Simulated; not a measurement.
# Molecular dynamics of F3GeHO

The input (input.yaml):

```yaml
crystal:
  periodic: [false, false, false]
  atoms:
    - { symbol: Ge, position_ang: [0.014122, -0.055283, 0.023771] }
    - { symbol: F, position_ang: [0.075158, 0.066801, 1.750279] }
    - { symbol: F, position_ang: [1.612755, 0.04411, -0.609235] }
    - { symbol: F, position_ang: [-0.859605, 1.330466, -0.533001] }
    - { symbol: O, position_ang: [-0.691344, -1.573189, -0.504539] }
    - { symbol: H, position_ang: [-1.480186, -1.796306, 0.027524] }
basis:
  gaussian: { orbitals: def2-SVP }
hamiltonian:
  xc: pbe
  dispersion: d4
md:
  timestep: 2.5
  n_steps: 40
  ensemble: nvt_langevin
  temperature: 300.0
  initial_velocities: maxwell_boltzmann
  seed: 135072
  friction: 0.01
```

Command:

```bash
$ dft run input.yaml --threads 2 --pin off --max-ram 3072MiB --backend cpu --events-out ev --progress --plain --runs-dir out
```

It starts from a relaxed structure.

Output, in part (step lines, the closing report, with atoms numbered from 0):

```
md step     0: t =     0.00 fs  T =   250.0 K  F+E_penalty+E_count = -66702.27353792 eV  E_kin = 0.193890 eV  (26 SCF iters)
[... lines left out ...]
Total energy: -66700.58101508 eV, -2451.2011410264 hartree
Atom 0 at    -0.029010     0.106634    -0.034289 Å, force    -1.962011    -1.018470    -0.942250 eV/Å
Atom 1 at     0.024337     0.663518     1.567717 Å, force     0.156362     0.402049     0.977864 eV/Å
Atom 2 at     1.518641     0.110673    -0.719444 Å, force     1.032986     0.191076    -0.314974 eV/Å
Atom 3 at    -1.102865     1.164543    -0.904918 Å, force     0.224605     0.065944     0.112747 eV/Å
Atom 4 at    -0.584092    -1.573825    -0.205959 Å, force    -5.077127    -0.994627    -0.142198 eV/Å
Atom 5 at    -1.916647    -1.780988    -0.261686 Å, force     5.625184     1.354028     0.308811 eV/Å
Dipole moment:    -0.418953    -0.232587     0.018490 e Å
```

The steps, from the saved trajectory:

| time (fs) | T (K) | potential energy less start (eV) |
| --- | --- | --- |
| 0.0 | 250 | 0.000 |
| 2.5 | 189 | 0.009 |
| 5.0 | 170 | 0.027 |
| 7.5 | 181 | 0.045 |
| 10.0 | 175 | 0.060 |
| 12.5 | 181 | 0.066 |
| 15.0 | 174 | 0.069 |
| 17.5 | 192 | 0.061 |
| 20.0 | 197 | 0.058 |
| 22.5 | 225 | 0.051 |
| 25.0 | 226 | 0.043 |
| 27.5 | 238 | 0.057 |
| 30.0 | 262 | 0.067 |
| 32.5 | 250 | 0.069 |
| 35.0 | 243 | 0.095 |
| 37.5 | 259 | 0.108 |
| 40.0 | 232 | 0.084 |
| 42.5 | 214 | 0.098 |
| 45.0 | 251 | 0.099 |
| 47.5 | 302 | 0.060 |
| 50.0 | 281 | 0.143 |
| 52.5 | 294 | 0.183 |
| 55.0 | 317 | 0.099 |
| 57.5 | 296 | 0.334 |
| 60.0 | 336 | 0.583 |
| 62.5 | 493 | 0.417 |
| 65.0 | 372 | 0.870 |
| 67.5 | 1337 | 1.626 |
| 70.0 | 181 | 2.521 |
| 72.5 | 1383 | 1.602 |
| 75.0 | 326 | 0.880 |
| 77.5 | 365 | 0.397 |
| 80.0 | 268 | 0.480 |
| 82.5 | 155 | 0.498 |
| 85.0 | 324 | 0.378 |
| 87.5 | 370 | 0.323 |
| 90.0 | 264 | 0.457 |
| 92.5 | 415 | 0.598 |
| 95.0 | 533 | 0.511 |
| 97.5 | 348 | 0.932 |
| 100.0 | 1450 | 1.693 |

All steps were run. The mean temperature of the second half is 60 % above the set value. A step of 2.5 fs is long for free X–H stretches (periods near 10 fs) and can bias their spread and the temperature. A run of 0.1 ps of so small a system gives no equilibrium averages. The orbitals stay closed-shell, which can raise the energy where a bond breaks towards radicals; this wasn't checked here.

Parted: O5–H6 0.98 → 1.35 Å. It ends as F3GeO + H. Pairs count as bonded within 1.25 times the sum of covalent radii (0.12 Å more for H–H).

Last frame:

```xyz
6
Properties=species:S:1:pos:R:3
Ge -0.029 0.107 -0.034
F 0.024 0.663 1.568
F 1.519 0.111 -0.719
F -1.103 1.165 -0.905
O -0.584 -1.574 -0.206
H -1.917 -1.781 -0.262
```

The run took 62 s on 2 threads of Arm Neoverse V2, with other jobs on the host, peak memory 0.13 GiB.
